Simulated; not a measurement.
Species: Bh14+. Configuration: [Rn] 5f7 (the NIST ground configuration).

All-electron calculation, scalar-relativistic Kohn-Sham, exchange-only LDA, spin-polarised, spherical densities, point nucleus; open shells are filled with parallel spins first (spin-orbit coupling, left out, can overturn this in heavy ions). Program: a radial shooting solver on a logarithmic mesh with Libxc functionals.

Energy parts (eV):
part                   energy
total             -1128588.17
kinetic            1456969.73
electron-nucleus  -2950067.79
Hartree             380395.17
exchange            -15885.28

Orbitals (lengths in bohr, moments of r in powers of bohr; <r^-3> diverges for s and p1/2; r(90%) holds 90 % of the orbital's charge):
1s up: occ. 1; eigenvalue (eV) -170955.1; <r> 0.01063; r(90%) 0.0201
1s down: occ. 1; eigenvalue (eV) -170955.1; <r> 0.01063; r(90%) 0.0201
2s up: occ. 1; eigenvalue (eV) -34271.01; <r> 0.04466; r(90%) 0.0705
2s down: occ. 1; eigenvalue (eV) -34270.88; <r> 0.04466; r(90%) 0.0705
2p up: occ. 3; eigenvalue (eV) -26490.74; <r> 0.04413; r(90%) 0.0725; <r^-3> 93380
2p down: occ. 3; eigenvalue (eV) -26490.60; <r> 0.04413; r(90%) 0.0725; <r^-3> 93380
3s up: occ. 1; eigenvalue (eV) -9273.677; <r> 0.1162; r(90%) 0.171
3s down: occ. 1; eigenvalue (eV) -9271.777; <r> 0.1162; r(90%) 0.171
3p up: occ. 3; eigenvalue (eV) -7186.709; <r> 0.1247; r(90%) 0.187; <r^-3> 24100
3p down: occ. 3; eigenvalue (eV) -7184.649; <r> 0.1247; r(90%) 0.187; <r^-3> 24100
3d up: occ. 5; eigenvalue (eV) -5821.608; <r> 0.1146; r(90%) 0.177; <r^-3> 2255
3d down: occ. 5; eigenvalue (eV) -5819.894; <r> 0.1146; r(90%) 0.177; <r^-3> 2256
4s up: occ. 1; eigenvalue (eV) -2781.447; <r> 0.2482; r(90%) 0.355
4s down: occ. 1; eigenvalue (eV) -2780.025; <r> 0.2482; r(90%) 0.355
4p up: occ. 3; eigenvalue (eV) -2105.327; <r> 0.2757; r(90%) 0.397; <r^-3> 6862
4p down: occ. 3; eigenvalue (eV) -2103.990; <r> 0.2757; r(90%) 0.397; <r^-3> 6862
4d up: occ. 5; eigenvalue (eV) -1585.456; <r> 0.2845; r(90%) 0.419; <r^-3> 601.9
4d down: occ. 5; eigenvalue (eV) -1583.963; <r> 0.2843; r(90%) 0.418; <r^-3> 602.1
4f up: occ. 7; eigenvalue (eV) -1085.164; <r> 0.2714; r(90%) 0.414; <r^-3> 141.1
4f down: occ. 7; eigenvalue (eV) -1083.139; <r> 0.2712; r(90%) 0.413; <r^-3> 141.1
5s up: occ. 1; eigenvalue (eV) -896.4307; <r> 0.4919; r(90%) 0.691
5s down: occ. 1; eigenvalue (eV) -890.8255; <r> 0.4908; r(90%) 0.690
5p up: occ. 3; eigenvalue (eV) -671.3039; <r> 0.5616; r(90%) 0.793; <r^-3> 1949
5p down: occ. 3; eigenvalue (eV) -664.6330; <r> 0.5607; r(90%) 0.792; <r^-3> 1961
5d up: occ. 5; eigenvalue (eV) -481.8004; <r> 0.6284; r(90%) 0.901; <r^-3> 153.2
5d down: occ. 5; eigenvalue (eV) -474.7668; <r> 0.6282; r(90%) 0.901; <r^-3> 153.8
5f up: occ. 7; eigenvalue (eV) -302.5395; <r> 0.7278; r(90%) 1.08; <r^-3> 27.68
5f down: occ. 0; eigenvalue (eV) -295.7309; <r> 0.7313; r(90%) 1.08; <r^-3> 27.54
6s up: occ. 1; eigenvalue (eV) -345.4947; <r> 0.9511; r(90%) 1.32
6s down: occ. 1; eigenvalue (eV) -340.5128; <r> 0.9575; r(90%) 1.33
6p up: occ. 3; eigenvalue (eV) -273.2132; <r> 1.107; r(90%) 1.54; <r^-3> 534.7
6p down: occ. 3; eigenvalue (eV) -269.6810; <r> 1.116; r(90%) 1.55; <r^-3> 519.2

The highest occupied level is 6p down at -269.68 eV. The configuration is held as typed, so some empty levels lie below it. The density falls to 0.001 e/bohr^3 at r = 2.29 bohr. Spin moment in Bohr magnetons: 7. Summed over all electrons, <r^2> = 24.68 bohr^2, which gives a Langevin (diamagnetic) susceptibility term of -19.5 x 10^-6 cm^3/mol.

The calculation behind this took 0.37 s of wall time on one thread (processor not recorded).
